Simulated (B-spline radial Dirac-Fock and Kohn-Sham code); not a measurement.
**X-ray scattering factor of Pr³⁴⁺**

System: Pr³⁴⁺ in the configuration [Ar] 3d7.

The run's input, task.json:

```json
{"items": [{
  "Z": 59,
  "q": 34,
  "cfg": [[1, 0, 2], [2, 0, 2], [2, 1, 6], [3, 0, 2], [3, 1, 6], [3, 2, 7]],
  "A": 141,
  "rrms": 4.8919,
  "do": ["scatter"],
  "s": [0.0, 0.08, 0.1, 0.12, 0.14, 0.16, 0.19, 0.22, 0.26, 0.31, 0.37, 0.43, 0.51, 0.6, 0.71, 0.84, 0.99, 1.16, 1.37, 1.62, 1.91, 2.25, 2.65],
  "pz": [0, 0.1, 0.14, 0.19, 0.27, 0.38, 0.53, 0.74, 1.0, 1.4, 2.0, 2.8, 3.9, 5.5, 7.6, 11.0, 15.0, 21.0, 29.0, 40.0, 56.0],
  "hv_scatter": [2000, 10000, 17479.3, 20000, 50000, 100000, 200000, 500000]
}]}
```

Launch: `python xray_run.py task.json out`

Model: configuration-average Dirac-Fock orbitals. Program: an atomic code on a B-spline grid. f₀ is the Fourier transform of the spherical electron density, S the Waller-Hartree incoherent function, and s = sin θ/λ. The electron scattering factor follows from the Mott-Bethe formula f_e = 0.023934 Å⁻¹·(Z − f₀)/s².

```tsv
s (Å⁻¹)	f₀	S	f_e (Å)
0	25.000	0.000	–
0.08	24.946	0.047	127.350
0.1	24.916	0.074	81.576
0.12	24.879	0.106	56.711
0.14	24.836	0.144	41.718
0.16	24.786	0.188	31.987
0.19	24.699	0.264	22.741
0.22	24.598	0.353	17.012
0.26	24.441	0.490	12.236
0.31	24.210	0.691	8.664
0.37	23.886	0.972	6.139
0.43	23.512	1.294	4.594
0.51	22.942	1.782	3.318
0.6	22.216	2.398	2.446
0.71	21.226	3.227	1.793
0.84	19.946	4.282	1.325
0.99	18.382	5.550	0.992
1.16	16.579	6.988	0.755
1.37	14.428	8.685	0.568
1.62	12.130	10.512	0.427
1.91	9.951	12.329	0.322
2.25	8.085	14.074	0.241
2.65	6.664	15.710	0.178
```

f₀ starts at the number of electrons, 25, and has fallen to half at s ≈ 1.58 Å⁻¹. The sum of ⟨r²⟩ over the electrons is 1.140 bohr². For an ion f_e diverges as s goes to zero, because of the net charge.

Values without a named source are computed, but for edge energies of neutral atoms, which are taken from tables.
